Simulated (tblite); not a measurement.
Record of a relaxation.

C4H8FO2Si (doublet state).
Numbering: `[CH3:1][O:2][Si@H:3]([F:4])/[CH:5]=[CH:6]\[CH2:7][O:8]` (hydrogens: H9, H10, H11 on C1; H12 on Si3; H13 on C5; H14 on C6; H15, H16 on C7)
Bond orders are those of one Lewis drawing.

Computed with GFN2-xTB (tblite), gas phase: L-BFGS steps from a force-field or distance-geometry start until the largest atomic force falls under 0.01 eV/Å. 10 of its 151 geometries are shown.

Step 0: E = -739.6111 eV, largest atomic force 2.749 eV/Å
```
atom  x, y, z in Å  |  force x, y, z in eV/Å
C1      2.669    0.784    0.209   -0.138   0.678  -0.143
O2      1.480    0.434   -0.498   -0.633  -1.897   1.886
Si3     0.619   -0.699    0.477    1.425   0.401  -0.354
F4      1.579   -2.034    0.843   -0.894   1.391  -0.424
C5     -0.891   -1.244   -0.418   -0.611  -0.552  -0.854
C6     -2.038   -0.568   -0.435    1.114  -0.550  -0.135
C7     -2.144    0.716    0.316   -2.197   0.065   1.582
O8     -3.130    0.665    1.303    1.799   0.400  -1.933
H9      2.724    0.174    1.131    0.549   0.633  -0.469
H10     2.559    1.875    0.465    0.453  -0.964  -0.172
H11     3.538    0.594   -0.452   -0.449   0.219   0.465
H12     0.287   -0.048    1.760    0.459  -0.420  -0.116
H13    -0.817   -2.186   -0.974   -0.149   0.357   0.229
H14    -2.893   -0.925   -0.979   -0.297   0.022   0.084
H15    -2.382    1.494   -0.456   -0.044  -0.024   0.520
H16    -1.167    0.975    0.767   -0.386   0.240  -0.167
```

Step 17: E = -740.3963 eV, largest atomic force 0.215 eV/Å
```
atom  x, y, z in Å  |  force x, y, z in eV/Å
C1      2.756    0.837    0.202    0.044  -0.011  -0.012
O2      1.525    0.285   -0.214    0.123   0.064   0.078
Si3     0.606   -0.782    0.581    0.074   0.101   0.110
F4      1.478   -2.122    0.827   -0.084  -0.006  -0.090
C5     -0.892   -1.203   -0.470    0.134  -0.016   0.009
C6     -2.055   -0.562   -0.459    0.099  -0.109  -0.007
C7     -2.279    0.716    0.278    0.029  -0.002   0.009
O8     -3.219    0.736    1.183   -0.160   0.091   0.112
H9      3.117    0.384    1.129   -0.087   0.012  -0.066
H10     2.638    1.913    0.357   -0.064  -0.090  -0.032
H11     3.506    0.670   -0.574   -0.116  -0.017  -0.038
H12     0.337   -0.350    1.948   -0.026  -0.070  -0.011
H13    -0.848   -2.123   -1.031    0.082  -0.153  -0.010
H14    -2.930   -0.982   -0.933   -0.070   0.016  -0.124
H15    -2.452    1.543   -0.459   -0.019   0.052  -0.072
H16    -1.296    1.045    0.693    0.042   0.138   0.144
```

Step 33: E = -740.4477 eV, largest atomic force 0.136 eV/Å
```
atom  x, y, z in Å  |  force x, y, z in eV/Å
C1      2.753    0.850    0.171   -0.005   0.035  -0.010
O2      1.494    0.295   -0.094   -0.113   0.044  -0.060
Si3     0.620   -0.807    0.686    0.022  -0.010  -0.042
F4      1.448   -2.196    0.731    0.006   0.014   0.050
C5     -0.853   -1.173   -0.415   -0.073  -0.097   0.062
C6     -2.012   -0.535   -0.463   -0.011   0.012  -0.034
C7     -2.277    0.737    0.303   -0.051   0.083   0.020
O8     -3.355    0.762    1.045    0.033   0.046   0.016
H9      3.198    0.423    1.067    0.066  -0.023   0.032
H10     2.640    1.927    0.302    0.014   0.030   0.003
H11     3.403    0.658   -0.684    0.028  -0.007  -0.003
H12     0.380   -0.507    2.089    0.017  -0.052  -0.028
H13    -0.796   -2.112   -0.953    0.057  -0.046   0.000
H14    -2.866   -0.903   -1.016    0.034  -0.026  -0.047
H15    -2.431    1.483   -0.519    0.016   0.061  -0.030
H16    -1.353    1.106    0.809   -0.039  -0.064   0.073
```

Step 50: E = -740.4782 eV, largest atomic force 0.126 eV/Å
```
atom  x, y, z in Å  |  force x, y, z in eV/Å
C1      2.701    0.860    0.138   -0.029   0.038   0.014
O2      1.391    0.377   -0.027   -0.005  -0.019  -0.010
Si3     0.625   -0.824    0.730    0.010   0.009   0.000
F4      1.552   -2.150    0.683   -0.012   0.010   0.012
C5     -0.867   -1.216   -0.335   -0.017   0.006  -0.049
C6     -1.986   -0.517   -0.485   -0.059  -0.069   0.070
C7     -2.280    0.742    0.284   -0.012   0.058   0.053
O8     -3.452    0.837    0.865    0.103  -0.014  -0.072
H9      3.187    0.407    1.002    0.045  -0.010  -0.032
H10     2.653    1.940    0.279    0.002   0.041   0.001
H11     3.278    0.640   -0.762   -0.028  -0.026   0.040
H12     0.448   -0.611    2.158   -0.007  -0.020  -0.020
H13    -0.810   -2.166   -0.852    0.038   0.003  -0.017
H14    -2.796   -0.878   -1.108   -0.026   0.048   0.033
H15    -2.228    1.571   -0.471    0.053  -0.032  -0.034
H16    -1.423    0.997    0.958   -0.058  -0.020   0.009
```

Step 67: E = -740.5124 eV, largest atomic force 0.058 eV/Å
```
atom  x, y, z in Å  |  force x, y, z in eV/Å
C1      2.622    0.906    0.113    0.006  -0.001  -0.011
O2      1.281    0.484    0.122    0.022  -0.014  -0.017
Si3     0.617   -0.847    0.750   -0.007   0.021   0.026
F4      1.659   -2.075    0.619   -0.024   0.016  -0.030
C5     -0.866   -1.265   -0.319    0.002  -0.034   0.042
C6     -1.994   -0.566   -0.425    0.020   0.025  -0.037
C7     -2.231    0.736    0.276   -0.014  -0.023   0.051
O8     -3.464    1.104    0.498   -0.017   0.037  -0.003
H9      3.200    0.427    0.903   -0.006   0.015   0.013
H10     2.649    1.989    0.245   -0.041  -0.009   0.018
H11     3.063    0.650   -0.851    0.038   0.012  -0.021
H12     0.406   -0.759    2.187    0.016  -0.014   0.002
H13    -0.804   -2.207   -0.849   -0.020  -0.004   0.011
H14    -2.823   -0.907   -1.032    0.015   0.007   0.008
H15    -1.739    1.516   -0.366    0.026  -0.001  -0.014
H16    -1.584    0.823    1.188   -0.014  -0.034  -0.037
```

Step 83: E = -740.5274 eV, largest atomic force 0.096 eV/Å
```
atom  x, y, z in Å  |  force x, y, z in eV/Å
C1      2.564    0.953    0.100   -0.001  -0.002   0.032
O2      1.246    0.464    0.093   -0.060   0.030  -0.015
Si3     0.621   -0.875    0.740   -0.001   0.009  -0.030
F4      1.669   -2.084    0.514   -0.018  -0.018   0.041
C5     -0.900   -1.309   -0.270    0.025  -0.044   0.018
C6     -2.007   -0.580   -0.418    0.025   0.018   0.059
C7     -2.177    0.746    0.256   -0.039   0.035  -0.016
O8     -3.351    1.315    0.266    0.036  -0.017  -0.052
H9      3.160    0.480    0.879    0.034  -0.006   0.019
H10     2.538    2.031    0.270   -0.044  -0.012  -0.009
H11     3.023    0.749   -0.868    0.008   0.013  -0.012
H12     0.468   -0.817    2.188    0.034  -0.013  -0.045
H13    -0.856   -2.281   -0.741   -0.061  -0.016  -0.063
H14    -2.849   -0.914   -1.015    0.081   0.027   0.043
H15    -1.425    1.437   -0.220   -0.045  -0.038   0.037
H16    -1.732    0.694    1.286    0.027   0.034  -0.007
```

Step 100: E = -740.5448 eV, largest atomic force 0.060 eV/Å
```
atom  x, y, z in Å  |  force x, y, z in eV/Å
C1      2.489    1.001    0.102   -0.014   0.012  -0.002
O2      1.234    0.376   -0.005    0.009  -0.001   0.019
Si3     0.654   -0.958    0.692   -0.009   0.009   0.002
F4      1.673   -2.187    0.455    0.008   0.002   0.005
C5     -0.922   -1.365   -0.235   -0.002   0.000  -0.004
C6     -1.997   -0.588   -0.361   -0.003   0.014  -0.007
C7     -2.104    0.774    0.247    0.050   0.033   0.002
O8     -3.182    1.478    0.034   -0.014   0.014   0.010
H9      3.094    0.563    0.896   -0.008  -0.011  -0.018
H10     2.333    2.060    0.311   -0.017   0.016   0.002
H11     3.016    0.896   -0.848    0.001  -0.011   0.007
H12     0.577   -0.867    2.143    0.002  -0.016  -0.001
H13    -0.952   -2.344   -0.693   -0.001  -0.029  -0.003
H14    -2.863   -0.900   -0.932    0.012  -0.005   0.018
H15    -1.199    1.351   -0.089   -0.009  -0.011  -0.009
H16    -1.857    0.719    1.342   -0.006  -0.015  -0.021
```

Step 117: E = -740.5507 eV, largest atomic force 0.035 eV/Å
```
atom  x, y, z in Å  |  force x, y, z in eV/Å
C1      2.387    1.047    0.105   -0.010  -0.003   0.008
O2      1.158    0.367    0.050   -0.002   0.015   0.012
Si3     0.657   -1.022    0.702    0.019  -0.007  -0.002
F4      1.715   -2.194    0.372    0.019  -0.020  -0.021
C5     -0.941   -1.417   -0.191    0.009   0.002   0.003
C6     -1.973   -0.587   -0.344   -0.010  -0.003  -0.007
C7     -2.000    0.801    0.214   -0.015  -0.013  -0.004
O8     -2.999    1.582   -0.093    0.004   0.033   0.008
H9      3.041    0.631    0.871    0.015   0.004  -0.006
H10     2.193    2.098    0.326   -0.016  -0.010   0.011
H11     2.878    0.971   -0.867   -0.005  -0.018   0.017
H12     0.623   -1.025    2.157    0.009   0.023  -0.003
H13    -1.023   -2.413   -0.605   -0.003  -0.002   0.009
H14    -2.859   -0.872   -0.896    0.000  -0.005   0.000
H15    -1.027    1.286   -0.068   -0.017   0.006  -0.026
H16    -1.838    0.757    1.325    0.002  -0.002   0.000
```

Step 133: E = -740.5537 eV, largest atomic force 0.037 eV/Å
```
atom  x, y, z in Å  |  force x, y, z in eV/Å
C1      2.354    1.054    0.126    0.004   0.004  -0.006
O2      1.124    0.376    0.093    0.026  -0.004   0.012
Si3     0.667   -1.045    0.708    0.011  -0.019   0.017
F4      1.719   -2.201    0.299    0.000   0.034  -0.005
C5     -0.949   -1.427   -0.155   -0.018   0.009  -0.029
C6     -1.966   -0.585   -0.336   -0.021   0.010  -0.011
C7     -1.981    0.819    0.185    0.005  -0.023   0.012
O8     -2.980    1.601   -0.117   -0.002  -0.019  -0.020
H9      3.022    0.642    0.881    0.004  -0.008  -0.008
H10     2.163    2.105    0.350   -0.012  -0.003  -0.011
H11     2.825    0.971   -0.855    0.024   0.016   0.020
H12     0.694   -1.081    2.163   -0.004  -0.007  -0.004
H13    -1.047   -2.431   -0.547   -0.007  -0.016   0.022
H14    -2.851   -0.877   -0.886   -0.034   0.001  -0.009
H15    -1.014    1.287   -0.142    0.001   0.009  -0.005
H16    -1.788    0.801    1.290    0.023   0.015   0.025
```

Step 150: E = -740.5593 eV, largest atomic force 0.009 eV/Å
```
atom  x, y, z in Å  |  force x, y, z in eV/Å
C1      2.315    1.082    0.199    0.001  -0.002  -0.001
O2      1.110    0.365    0.107   -0.002  -0.002   0.002
Si3     0.688   -1.091    0.660    0.004   0.000   0.002
F4      1.720   -2.205    0.113    0.005  -0.001  -0.004
C5     -0.986   -1.453   -0.096    0.000  -0.001   0.000
C6     -1.986   -0.592   -0.290   -0.005   0.007   0.003
C7     -1.929    0.851    0.107    0.004   0.002   0.001
O8     -2.941    1.623   -0.183   -0.002  -0.003   0.000
H9      2.966    0.676    0.973   -0.002   0.003   0.001
H10     2.077    2.120    0.434    0.002   0.004  -0.005
H11     2.832    1.036   -0.760    0.003   0.000   0.002
H12     0.805   -1.221    2.105   -0.001   0.000   0.005
H13    -1.143   -2.483   -0.384   -0.003  -0.007  -0.003
H14    -2.912   -0.897   -0.760   -0.002   0.000  -0.003
H15    -0.992    1.266   -0.352   -0.001  -0.001   0.001
H16    -1.632    0.934    1.186    0.000  -0.001   0.000
```

Problem. Summarise the path.

Solution. The energy falls by 21.87 kcal/mol from step 0 to step 150; nine tenths of that is first reached at step 43. It rises by more than 0.2 meV at steps 58 and 85. The largest force goes from 2.749 to 0.009 eV/Å. Among the bonds O2–Si3 changes most, from 1.725 to 1.614 Å; the atoms move by 0.832 Å rms after alignment.

What follows is the cost of the whole relaxation. On one thread, Arm Neoverse V2 (aarch64), no GPU, shared host with 192 logical CPUs at a one-minute load of 51, this took 0.94 s wall.
